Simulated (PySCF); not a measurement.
This PySCF input asks for the NMR shieldings of `[H][As@OH30+]([H])(C)[AlH2-][O]C(C)C`, C4H14AlAsO; the geometry comes from GFN2-xTB.

```python
import basis_set_exchange as bse
import numpy as np
from pyscf import gto, dft
from pyscf.prop import nmr

atoms = """
C     3.713515   -0.183498   -0.408080
As    1.831967   -0.652325   -0.640377
Al    0.728119    1.460275    0.451882
O    -0.864795    1.059211    0.397824
C    -2.152203    0.534205    0.279843
C    -2.528084   -0.205927    1.561888
C    -2.205342   -0.401054   -0.927013
H     4.140344    0.109140   -1.368340
H     3.761174    0.677024    0.261089
H     4.301906   -0.999017    0.010498
H     1.696049   -1.453093    0.614215
H     2.058265   -1.924618   -1.430266
H     1.483453    1.156677    1.780756
H     1.332535    2.507704   -0.518302
H    -2.853705    1.367855    0.122280
H    -1.824874   -1.020723    1.723309
H    -2.472368    0.471719    2.410245
H    -3.535832   -0.606354    1.489798
H    -1.499636   -1.220739   -0.775185
H    -1.913414    0.143802   -1.822524
H    -3.205994   -0.803321   -1.059308
"""
names = dict.fromkeys(["C", "As", "Al", "O", "H"], "pcSseg-1")
basis = {el: gto.basis.parse(bse.get_basis(n, elements=[el], fmt="nwchem")) for el, n in names.items()}
mol = gto.M(atom=atoms, basis=basis, charge=0, verbose=0)
mf = dft.RKS(mol, xc="PBE0")
mf.grids.level = 2
mf.grids.alignment = dft.numint.BLKSIZE   # the property module wants whole blocks of grid points
mf.conv_tol = 1e-9
mf.kernel()

calc = nmr.RKS(mf)   # GIAO
C = mf.mo_coeff
Co = C[:, mf.mo_occ > 0]
resp = mf.gen_response(singlet=True, hermi=2)
def vind(x):   # induced exchange potential for any number of trial vectors
    d = np.einsum("pi,xij,qj->xpq", C, 2 * x.reshape(-1, C.shape[1], Co.shape[1]), Co, optimize=True)
    return np.einsum("xpq,pi,qj->xij", resp(d - d.transpose(0, 2, 1)), C, Co, optimize=True).ravel()
mo1, _ = nmr.rhf.solve_mo1(calc, with_cphf=vind)
sigma = calc.kernel(mo1)
for i, s in enumerate(sigma):   # ppm
    w = np.linalg.eigvalsh((s + s.T) / 2)
    print("%2d %-2s iso %8.1f  s11 %8.1f  s22 %8.1f  s33 %8.1f" % (i, mol.atom_pure_symbol(i), w.mean(), *w))
```

Problem. What does it print?

Solution. 
```
 0 C  iso    191.1  s11    182.6  s22    194.7  s33    195.9
 1 As iso   1750.3  s11   1562.1  s22   1757.3  s33   1931.6
 2 Al iso    449.1  s11    405.4  s22    445.9  s33    495.9
 3 O  iso    250.0  s11    219.6  s22    236.0  s33    294.3
 4 C  iso    116.6  s11     91.1  s22    102.6  s33    156.0
 5 C  iso    157.1  s11    139.6  s22    146.6  s33    185.3
 6 C  iso    157.3  s11    141.2  s22    147.7  s33    183.0
 7 H  iso     31.0  s11     25.3  s22     27.6  s33     40.0
 8 H  iso     30.4  s11     23.9  s22     28.8  s33     38.4
 9 H  iso     30.3  s11     23.6  s22     27.5  s33     39.6
10 H  iso     28.1  s11     21.9  s22     23.1  s33     39.4
11 H  iso     27.5  s11     20.1  s22     23.3  s33     39.2
12 H  iso     27.2  s11     23.7  s22     26.6  s33     31.5
13 H  iso     27.2  s11     23.4  s22     25.8  s33     32.5
14 H  iso     27.2  s11     23.5  s22     25.9  s33     32.1
15 H  iso     30.7  s11     27.7  s22     30.6  s33     33.7
16 H  iso     30.0  s11     26.5  s22     27.7  s33     35.9
17 H  iso     30.7  s11     26.5  s22     28.2  s33     37.3
18 H  iso     30.7  s11     27.5  s22     30.6  s33     34.1
19 H  iso     30.1  s11     26.9  s22     28.4  s33     35.0
20 H  iso     30.6  s11     26.4  s22     28.4  s33     37.1
```

These numbers come from an equivalent density-fitted implementation of the same equations, which agrees with the script to about 0.01 ppm for H and up to a few tenths of a ppm for heavy atoms, so last digits may differ.

Relativistic effects, spin–orbit coupling among them, are left out; they matter for As and for the light atoms bonded to it.

Size and cost of the density-fitted run: 220 basis functions, 52 s wall time on 1 thread of an Arm Neoverse V1, shared host; peak memory 0.94 GiB.
